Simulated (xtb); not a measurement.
C$_{4}$H$_{10}$N (SMILES CC(C)(C)[NH]), doublet, from a rough starting geometry; GFN2-xTB run with xtb.

xtb was given this input:
```
$ xtb mol.xyz --gfn 2 --uhf 1 --opt vtight --json

# file mol.xyz
15

C      0.28629007     1.19003582    -0.76878090
C      0.13310745     0.07207777     0.24481484
C      0.60634673    -1.29952207    -0.44350649
C     -1.36818217    -0.16528572     0.67264424
N      0.83740897     0.15607822     1.43860518
H     -0.30906127     1.04025805    -1.64306135
H     -0.04601615     2.12680383    -0.21127649
H      1.31554591     1.36809289    -0.98795637
H      0.59202262    -2.06551158     0.27279662
H     -0.10480782    -1.50794460    -1.26874678
H      1.67536809    -1.11527183    -0.78072049
H     -1.46253138    -0.96032674     1.34309174
H     -1.74581816     0.74015393     1.11666866
H     -2.00675776    -0.32906638    -0.27303280
H      1.58306915     0.83462313     1.38944126
```

It wrote (shortened):

```
   ID    Z sym.   atoms
    1    6 C      1-4
    2    7 N      5
    3    1 H      6-15

           -------------------------------------------------
          |                Calculation Setup                |
           -------------------------------------------------

           -------------------------------------------------
          |                 G F N 2 - x T B                 |
           -------------------------------------------------

          ...................................................
          :                      SETUP                      :
          :.................................................:
          :  # basis functions                  30          :
          :  # atomic orbitals                  30          :
          :  # shells                           20          :
          :  # electrons                        31          :
          :  max. iterations                   250          :
          :  Hamiltonian                  GFN2-xTB          :
          :  restarted?                      false          :
          :  GBSA solvation                  false          :
          :  PC potential                    false          :
          :  electronic temp.          300.0000000     K    :
          :  accuracy                    1.0000000          :
          :  -> integral cutoff          0.2500000E+02      :
          :  -> integral neglect         0.1000000E-07      :
          :  -> SCF convergence          0.1000000E-05 Eh   :
          :  -> wf. convergence          0.1000000E-03 e    :
          :  Broyden damping             0.4000000          :
          :  net charge                          0          :
          :  unpaired electrons                  1          :
          ...................................................

 iter      E             dE          RMSdq      gap      omega  full diag
   1    -16.6832612 -0.166833E+02  0.272E+00    9.52       0.0  T
   2    -16.7057761 -0.225149E-01  0.148E+00   10.17       1.0  T
   3    -16.7070239 -0.124779E-02  0.586E-01   10.46       1.0  T
   4    -16.7071062 -0.823588E-04  0.134E-01   10.34       1.0  T
   5    -16.7072269 -0.120663E-03  0.541E-02   10.40       1.0  T
   6    -16.7072280 -0.113240E-05  0.134E-02   10.40       1.9  T
   7    -16.7072284 -0.337881E-06  0.319E-03   10.40       8.1  T
   8    -16.7072284 -0.235502E-07  0.127E-03   10.40      20.3  T
   9    -16.7072284 -0.419037E-08  0.238E-04   10.40     108.5  T
  10    -16.7072284 -0.319687E-09  0.940E-05   10.40     274.6  T

   *** convergence criteria satisfied after 10 iterations ***

         :::::::::::::::::::::::::::::::::::::::::::::::::::::
         ::                     SUMMARY                     ::
         :::::::::::::::::::::::::::::::::::::::::::::::::::::
         :: total energy             -16.483938774622 Eh    ::
         :: gradient norm              0.116278185669 Eh/a0 ::
         :: HOMO-LUMO gap             10.396032393452 eV    ::
         ::.................................................::
         :: SCC energy               -16.707213656409 Eh    ::
         :: -> isotropic ES            0.015018744001 Eh    ::
         :: -> anisotropic ES          0.004027429700 Eh    ::
         :: -> anisotropic XC          0.018890778596 Eh    ::
         :: -> dispersion             -0.007988127158 Eh    ::
         :: repulsion energy           0.223274881787 Eh    ::
         :: add. restraining           0.000000000000 Eh    ::
         :: total charge              -0.000000000000 e     ::
         :::::::::::::::::::::::::::::::::::::::::::::::::::::

      -----------------------------------------------------------
     |                   =====================                   |
     |                        A N C O P T                        |
     |                   =====================                   |
     |               Approximate Normal Coordinate               |
[...]
 * total energy  :   -16.4960734 Eh     change       -0.8892220E-05 Eh
 * total energy  :   -16.4960823 Eh     change       -0.8963153E-05 Eh
 * total energy  :   -16.4960871 Eh     change       -0.4785343E-05 Eh
 * total energy  :   -16.4960891 Eh     change       -0.1991009E-05 Eh
 * total energy  :   -16.4960903 Eh     change       -0.1178676E-05 Eh
 * total energy  :   -16.4960917 Eh     change       -0.1379377E-05 Eh
 * total energy  :   -16.4960924 Eh     change       -0.7299116E-06 Eh
 * total energy  :   -16.4960928 Eh     change       -0.3915083E-06 Eh
 * total energy  :   -16.4960931 Eh     change       -0.3327917E-06 Eh
 * total energy  :   -16.4960934 Eh     change       -0.3118746E-06 Eh
 * total energy  :   -16.4960936 Eh     change       -0.1272834E-06 Eh
 * total energy  :   -16.4960936 Eh     change       -0.3628799E-07 Eh
   *** GEOMETRY OPTIMIZATION CONVERGED AFTER 18 ITERATIONS ***
         :: total energy             -16.496093603676 Eh    ::
[...]
        25                          0.2224372               6.0528
        26                          0.2272392               6.1835
        27                          0.2450059               6.6669
       ...                                ...                  ...
        30                          0.3182155               8.6591
      -------------------------------------------------------------
                  HL-Gap            0.4271659 Eh           11.6238 eV
             Fermi-level           -0.2534130 Eh           -6.8957 eV

     #   Z          covCN         q      C6AA      α(0)
     1   6 C        3.755    -0.112    22.700     6.793
     2   6 C        3.828     0.117    18.653     6.145
     3   6 C        3.763    -0.097    22.386     6.744
     4   6 C        3.763    -0.110    22.656     6.785
     5   7 N        1.788    -0.334    29.495     8.044
     6   1 H        0.925     0.034     2.525     2.485
     7   1 H        0.925     0.038     2.471     2.458
     8   1 H        0.925     0.034     2.535     2.490
     9   1 H        0.925     0.059     2.215     2.327
    10   1 H        0.925     0.051     2.310     2.377
    11   1 H        0.925     0.046     2.375     2.410
    12   1 H        0.925     0.058     2.219     2.329
    13   1 H        0.925     0.046     2.370     2.408
    14   1 H        0.925     0.039     2.467     2.456
    15   1 H        0.860     0.132     1.532     1.939

 Mol. C6AA /au·bohr⁶  :       1527.763740
 Mol. C8AA /au·bohr⁸  :      31613.803138
 Mol. α(0) /au        :         58.191405

Wiberg/Mayer (AO) data.
largest (>0.10) Wiberg bond orders for each atom

 ---------------------------------------------------------------------------
     #   Z sym  total        # sym  WBO       # sym  WBO       # sym  WBO
 ---------------------------------------------------------------------------
     1   6 C    3.996 --     6 H    0.986     8 H    0.985     7 H    0.984
                             2 C    0.976
     2   6 C    3.982 --     5 N    1.163     1 C    0.976     4 C    0.957
                             3 C    0.884
     3   6 C    3.977 --    11 H    0.987     9 H    0.986    10 H    0.975
                             2 C    0.884     5 N    0.115
     4   6 C    3.992 --    12 H    0.984    13 H    0.984    14 H    0.984
                             2 C    0.957
     5   7 N    2.369 --     2 C    1.163    15 H    0.964     3 C    0.115
     6   1 H    0.999 --     1 C    0.986
     7   1 H    0.999 --     1 C    0.984
     8   1 H    0.999 --     1 C    0.985
     9   1 H    0.997 --     3 C    0.986
    10   1 H    0.997 --     3 C    0.975
    11   1 H    0.998 --     3 C    0.987
    12   1 H    0.997 --     4 C    0.984
    13   1 H    0.998 --     4 C    0.984
    14   1 H    0.999 --     4 C    0.984
    15   1 H    0.983 --     5 N    0.964
 ---------------------------------------------------------------------------

Topologies differ in total number of bonds
Writing topology from bond orders to xtbtopo.mol

molecular dipole:
                 x           y           z       tot (Debye)
 q only:       -0.185      -0.121      -0.542
   full:       -0.071       0.108      -0.878       2.256
molecular quadrupole (traceless):
                xx          xy          yy          xz          yz          zz
 q only:        1.055       0.438       1.350      -1.236       0.333      -2.404
  q+dip:        2.225       1.372       2.021      -1.349       0.895      -4.246
   full:        2.319       1.102       2.217      -1.483       1.157      -4.536

optimized geometry written to: xtbopt.xyz

           -------------------------------------------------
          | TOTAL ENERGY              -16.496093603676 Eh   |
          | GRADIENT NORM               0.000030606720 Eh/α |
          | HOMO-LUMO GAP              11.623776013362 eV   |
           -------------------------------------------------

normal termination of xtb
```
